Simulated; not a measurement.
One change: `CCCCCCS` becomes `CCCCNC`.

PBE0-D4/def2-TZVP geometries, multiplicity 1. Each molecule was computed in one conformer, which needn't be the lowest.

```json
{"property": "LUMO energy (ωB97M-V/def2-TZVPP) / eV", "`CCCCCCS`": "2.30"}
{"property": "LUMO energy (PBE0/def2-TZVPP) / eV", "`CCCCCCS`": "0.59"}
{"property": "size of the dipole moment (B3LYP/def2-TZVPP) / D", "`CCCCCCS`": "1.56"}
{"property": "HOMO energy (ωB97M-V/def2-TZVPP) / eV", "`CCCCCCS`": "-8.97"}
{"property": "LUMO energy (B3LYP/def2-TZVPP) / eV", "`CCCCCCS`": "0.30"}
{"property": "HOMO–LUMO gap (PBE0/def2-TZVPP) / eV", "`CCCCCCS`": "7.32"}
```

Problem. Give the same properties after the change, and the shifts. (Estimate.)

Solution. The program gave:
| property | `CCCCNC` | shift |
| --- | --- | --- |
| LUMO energy (ωB97M-V/def2-TZVPP) / eV | 2.54 | 0.24 |
| LUMO energy (PBE0/def2-TZVPP) / eV | 1.11 | 0.52 |
| size of the dipole moment (B3LYP/def2-TZVPP) / D | 0.89 | -0.67 |
| HOMO energy (ωB97M-V/def2-TZVPP) / eV | -8.75 | 0.22 |
| LUMO energy (B3LYP/def2-TZVPP) / eV | 0.78 | 0.48 |
| HOMO–LUMO gap (PBE0/def2-TZVPP) / eV | 7.48 | 0.16 |

With PBE0 the HOMO rises by 0.37 eV and the LUMO rises by 0.52 eV, so the gap widens by about 0.15 eV. PBE moves the HOMO by 0.53 eV and ωB97M-V by 0.22 eV. Dipoles are sizes alone; their direction can turn.

Positive LUMOs are unbound, so they and the gaps depend on the basis.

B3LYP here is the variant with VWN-RPA as its local correlation; programs differ in this.

Wall times of runs on species here (19 to 21 atoms): PBE0-D4/def2-TZVPP single point (2 runs), 1.6 to 13 s each; wB97M-V/def2-TZVPP single point (2 runs), 3.5 to 15 s each; B97M-V/def2-TZVPP single point, 12 s; PBE0-D4/def2-TZVP relaxation (2 runs), 10 to 35 s each. They ran on one NVIDIA H100 GPU, with 2 threads of AMD EPYC 7R13. The hosts and some GPUs were shared, and the program was a development build.
